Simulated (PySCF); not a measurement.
PySCF input (PW6B95/def2-TZVPD):

```python
from pyscf import gto, scf, dft

mol = gto.M(
    atom='''
    C    -1.83513394   -0.27266269   -0.07148637
    C    -0.50767398   -0.24131229   -0.09446423
    C     0.77801518   -0.41262500   -0.20752340
    F     1.58085921    0.68112272    0.26249959
    H    -2.44293939    0.09261690   -0.90007429
    H    -2.39603706   -0.66312145    0.77842201
    ''',
    basis='def2-tzvpd',
    charge=-1,
    spin=0,
    verbose=4,
)

mf = dft.RKS(mol, xc='pw6b95').density_fit(auxbasis='def2-universal-jkfit')
mf.grids.level = 3
mf.conv_tol = 1e-9
mf.max_cycle = 100
mf.max_memory = 1500
mf.kernel()
if not mf.converged:
    mf = mf.newton()
    mf.kernel(mf.make_rdm1())
mf.analyze()
```

Output:

```
PySCF version 2.14.0

[INPUT] verbose = 4
[INPUT] num. atoms = 6
[INPUT] num. electrons = 30
[INPUT] charge = -1
[INPUT] spin (= nelec alpha-beta = 2S) = 0
[INPUT] symmetry False subgroup None
[INPUT] Mole.unit = angstrom
[INPUT] Symbol           X                Y                Z      unit          X                Y                Z       unit  Magmom
[INPUT]  1 C     -1.835133940000  -0.272662690000  -0.071486370000 AA   -3.467900548494  -0.515257808487  -0.135089660939 Bohr   0.0
[INPUT]  2 C     -0.507673980000  -0.241312290000  -0.094464230000 AA   -0.959364782768  -0.456014138592  -0.178511523268 Bohr   0.0
[INPUT]  3 C      0.778015180000  -0.412625000000  -0.207523400000 AA    1.470235610954  -0.779748242149  -0.392162390439 Bohr   0.0
[INPUT]  4 F      1.580859210000   0.681122720000   0.262499590000 AA    2.987390948396   1.287135398019   0.496052332911 Bohr   0.0
[INPUT]  5 H     -2.442939390000   0.092616900000  -0.900074290000 AA   -4.616486386012   0.175020575506  -1.700893899862 Bohr   0.0
[INPUT]  6 H     -2.396037060000  -0.663121450000   0.778422010000 AA   -4.527853827708  -1.253117927824   1.471004408233 Bohr   0.0

nuclear repulsion = 89.7936704925007
number of shells = 63
number of NR pGTOs = 233
number of NR cGTOs = 169
basis = def2-tzvpd
ecp = {}

******** <class 'pyscf.df.df_jk.DFRKS'> ********
method = DFRKS
initial guess = minao
damping factor = 0
level_shift factor = 0
DIIS = <class 'pyscf.scf.diis.CDIIS'>
diis_start_cycle = 1
diis_space = 8
diis_damp = 0
SCF conv_tol = 1e-09
SCF conv_tol_grad = None
SCF max_cycles = 100
direct_scf = False
XC library pyscf.dft.libxc version 7.1.2
    S. Lehtola, C. Steigemann, M. J. T. Oliveira, and M. A. L. Marques,  SoftwareX 7, 1–5 (2018)
XC functionals = pw6b95
    Y. Zhao and D. G. Truhlar,  J. Phys. Chem. A 109, 5656 (2005)
radial grids:
    Treutler-Ahlrichs [JCP 102, 346 (1995); DOI:10.1063/1.469408] (M4) radial grids

becke partition: Becke, JCP 88, 2547 (1988); DOI:10.1063/1.454033
pruning grids: <function nwchem_prune>
grids dens level: 3
symmetrized grids: False
atomic radii adjust function: <function treutler_atomic_radii_adjust>
small_rho_cutoff = 0
Set gradient conv threshold to 3.16228e-05
Initial guess from minao.
tot grids = 76232
******** <class 'pyscf.df.df.DF'> ********
auxbasis = def2-universal-jkfit
init E= -215.880189925631
  HOMO = -0.247524453341953  LUMO = -0.0912708466298042  gap/eV = 4.25188
cycle= 1 E= -215.525323960782  delta_E= 0.355  |g|= 0.584  |ddm|= 2.79
  HOMO = 0.0842134874831935  LUMO = 0.14542180264371  gap/eV = 1.66556
cycle= 2 E= -215.46905502799  delta_E= 0.0563  |g|= 0.865  |ddm|= 9.05
[...]
cycle= 11 E= -215.610042645749  delta_E= -6.75e-11  |g|= 4.15e-06  |ddm|= 0.000244
  HOMO = -0.0106682270400285  LUMO = 0.148435277585601  gap/eV = 4.32943
Extra cycle  E= -215.610042645749  delta_E=    0  |g|= 5.25e-06  |ddm|= 5.77e-05
converged SCF energy = -215.610042645749
**** SCF Summaries ****
Total Energy =                        -215.610042645748706
Nuclear Repulsion Energy =              89.793670492500681
One-electron Energy =                 -478.800534246775385
Two-electron Energy =                  173.396821108525984
Two-electron Coulomb Energy =          201.275658431770921
DFT Exchange-Correlation Energy =      -27.878837323244944
HOMO-LUMO gap [eV] =                     4.329426881502854
**** MO energy ****
MO #1   energy= -24.6434808669163  occ= 2
MO #2   energy= -10.1113449664387  occ= 2
MO #3   energy= -10.1013924650034  occ= 2
MO #4   energy= -10.0814775833337  occ= 2
MO #5   energy= -0.999720628661816 occ= 2
MO #6   energy= -0.590540593278227 occ= 2
MO #7   energy= -0.489558621635425 occ= 2
MO #8   energy= -0.335916645038651 occ= 2
MO #9   energy= -0.281308385222169 occ= 2
MO #10  energy= -0.264680878979185 occ= 2
MO #11  energy= -0.237522036448153 occ= 2
MO #12  energy= -0.235262500899022 occ= 2
MO #13  energy= -0.106801115052392 occ= 2
MO #14  energy= -0.0445411791194665 occ= 2
MO #15  energy= -0.0106682270400285 occ= 2
MO #16  energy= 0.148435277585601  occ= 0
MO #17  energy= 0.167454623243711  occ= 0
MO #18  energy= 0.204566584130948  occ= 0
MO #19  energy= 0.210853273761164  occ= 0
MO #20  energy= 0.215129623696451  occ= 0
MO #21  energy= 0.233043491104026  occ= 0
MO #22  energy= 0.242722850386348  occ= 0
MO #23  energy= 0.26021053542424   occ= 0
MO #24  energy= 0.263722405180477  occ= 0
MO #25  energy= 0.284467919669597  occ= 0
MO #26  energy= 0.303228137882094  occ= 0
MO #27  energy= 0.324421063935123  occ= 0
MO #28  energy= 0.333828885371577  occ= 0
MO #29  energy= 0.357272431176485  occ= 0
MO #30  energy= 0.362296915057018  occ= 0
MO #31  energy= 0.368027582709151  occ= 0
MO #32  energy= 0.385986533378786  occ= 0
MO #33  energy= 0.392090984078725  occ= 0
MO #34  energy= 0.41843522034226   occ= 0
MO #35  energy= 0.434286047276201  occ= 0
MO #36  energy= 0.438833577919318  occ= 0
MO #37  energy= 0.447480059448589  occ= 0
MO #38  energy= 0.459710952080558  occ= 0
MO #39  energy= 0.474430630577399  occ= 0
MO #40  energy= 0.490181255118974  occ= 0
MO #41  energy= 0.49603297304337   occ= 0
MO #42  energy= 0.505436838560876  occ= 0
MO #43  energy= 0.511885945750043  occ= 0
MO #44  energy= 0.531335669593867  occ= 0
MO #45  energy= 0.568150141775766  occ= 0
MO #46  energy= 0.581030248419861  occ= 0
MO #47  energy= 0.595155127384336  occ= 0
MO #48  energy= 0.596591704078771  occ= 0
MO #49  energy= 0.611098805867733  occ= 0
MO #50  energy= 0.622427391698094  occ= 0
MO #51  energy= 0.633074946546135  occ= 0
MO #52  energy= 0.655893289588842  occ= 0
MO #53  energy= 0.674081382596407  occ= 0
MO #54  energy= 0.714743575341295  occ= 0
MO #55  energy= 0.741198539955969  occ= 0
MO #56  energy= 0.762548024057022  occ= 0
MO #57  energy= 0.769696574446082  occ= 0
MO #58  energy= 0.801533145209161  occ= 0
MO #59  energy= 0.815613611643062  occ= 0
MO #60  energy= 0.826920903532928  occ= 0
MO #61  energy= 0.831492384836387  occ= 0
MO #62  energy= 0.862199299342163  occ= 0
MO #63  energy= 0.869208290805678  occ= 0
MO #64  energy= 0.880372218234811  occ= 0
MO #65  energy= 0.915038093096238  occ= 0
MO #66  energy= 0.918163706288213  occ= 0
MO #67  energy= 0.960598126686224  occ= 0
MO #68  energy= 0.963666111950575  occ= 0
MO #69  energy= 1.00370988468178   occ= 0
MO #70  energy= 1.06817493309555   occ= 0
MO #71  energy= 1.07100968348576   occ= 0
MO #72  energy= 1.0812190514068    occ= 0
MO #73  energy= 1.15704504986128   occ= 0
MO #74  energy= 1.18707316111963   occ= 0
MO #75  energy= 1.19376254973457   occ= 0
MO #76  energy= 1.21853807209273   occ= 0
MO #77  energy= 1.25894746596276   occ= 0
MO #78  energy= 1.31267703919977   occ= 0
MO #79  energy= 1.3460027486219    occ= 0
MO #80  energy= 1.36339049058588   occ= 0
MO #81  energy= 1.39447170368948   occ= 0
MO #82  energy= 1.44078912870065   occ= 0
MO #83  energy= 1.51054163546034   occ= 0
MO #84  energy= 1.57214992317098   occ= 0
MO #85  energy= 1.59477236689099   occ= 0
MO #86  energy= 1.66515278310727   occ= 0
MO #87  energy= 1.71263400698416   occ= 0
MO #88  energy= 1.81091515730741   occ= 0
MO #89  energy= 1.83923834484577   occ= 0
MO #90  energy= 1.86868959937324   occ= 0
MO #91  energy= 1.93179642712865   occ= 0
MO #92  energy= 1.97876207718884   occ= 0
MO #93  energy= 2.01749686170821   occ= 0
MO #94  energy= 2.06794626601502   occ= 0
MO #95  energy= 2.06954344966364   occ= 0
MO #96  energy= 2.09759475222155   occ= 0
MO #97  energy= 2.15395278502829   occ= 0
MO #98  energy= 2.15595974013148   occ= 0
MO #99  energy= 2.22243064711933   occ= 0
MO #100 energy= 2.36340535061002   occ= 0
MO #101 energy= 2.39406209076122   occ= 0
MO #102 energy= 2.40546687679141   occ= 0
MO #103 energy= 2.46439086929214   occ= 0
MO #104 energy= 2.50570977498828   occ= 0
MO #105 energy= 2.53856719250513   occ= 0
MO #106 energy= 2.6007784028119    occ= 0
MO #107 energy= 2.65022974743474   occ= 0
[...]
```

It need not be the lowest isomer of its formula. Whether it binds its extra electron was not tested at this geometry.
